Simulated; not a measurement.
Results of a calculation; reference values are marked as such.
All-electron atom: Pa IV in [Rn] 5f2 (the NIST ground configuration).

Level of theory: Dirac Kohn-Sham, PBEsol, spin-unpolarised, spherical densities, finite nucleus; open shells fill j = l - 1/2 first; Fermi nuclear charge, rms radius 5.6995 fm (a radial shooting solver on a logarithmic mesh with Libxc functionals).

Energy parts (eV):
total: -742281.68
kinetic: 902508.71
electron-nucleus: -1907900.62
Hartree: 275668.48
exchange-correlation: -12558.25

Orbitals (lengths in bohr, moments of r in powers of bohr):
| orbital | occ. | eigenvalue (eV) | <r^4> |
|---|---|---|---|
| 1s1/2 | 2 | -112614.9 | 2.082e-07 |
| 2s1/2 | 2 | -20964.82 | 0.00002840 |
| 2p1/2 | 2 | -20230.60 | 0.00001627 |
| 2p3/2 | 4 | -16607.51 | 0.00003018 |
| 3s1/2 | 2 | -5287.852 | 0.001011 |
| 3p1/2 | 2 | -4949.459 | 0.0008578 |
| 3p3/2 | 4 | -4117.252 | 0.001346 |
| 3d3/2 | 4 | -3571.149 | 0.0008549 |
| 3d5/2 | 6 | -3401.211 | 0.0009734 |
| 4s1/2 | 2 | -1352.822 | 0.02068 |
| 4p1/2 | 2 | -1200.059 | 0.02109 |
| 4p3/2 | 4 | -984.2453 | 0.03187 |
| 4d3/2 | 4 | -738.1131 | 0.03374 |
| 4d5/2 | 6 | -698.2834 | 0.03785 |
| 4f5/2 | 6 | -375.0148 | 0.04150 |
| 4f7/2 | 8 | -364.7473 | 0.04390 |
| 5s1/2 | 2 | -314.7850 | 0.3822 |
| 5p1/2 | 2 | -255.8914 | 0.4629 |
| 5p3/2 | 4 | -205.5726 | 0.7072 |
| 5d3/2 | 4 | -119.0567 | 1.240 |
| 5d5/2 | 6 | -111.6418 | 1.409 |
| 5f5/2 | 2 | -24.4353 | 14.03 |
| 5f7/2 | 0 | -23.6847 | 15.47 |
| 6s1/2 | 2 | -67.4657 | 9.117 |
| 6p1/2 | 2 | -50.4706 | 14.37 |
| 6p3/2 | 4 | -42.0100 | 22.97 |

The highest occupied level is 5f5/2 at -24.435 eV. The electron density at the nucleus is 5.715e+06 e/bohr^3. Summed over all electrons, <r^2> = 52.16 bohr^2, which gives a Langevin (diamagnetic) susceptibility term of -41.3 x 10^-6 cm^3/mol. For comparison, the ionisation energy in NIST's Atomic Spectra Database is 30.9 eV (semi-empirical). In exact Kohn-Sham theory the highest level is minus the ionisation energy, but local and semilocal functionals leave it too shallow, through self-interaction and a potential that decays too fast; potentials with the right tail come closer.

Beside tabulated values, note that spin-unpolarised runs miss the spin-polarisation part of the exchange energy of open shells.

Run time: the run behind this took 0.25 s (wall time) on one thread (processor not recorded).
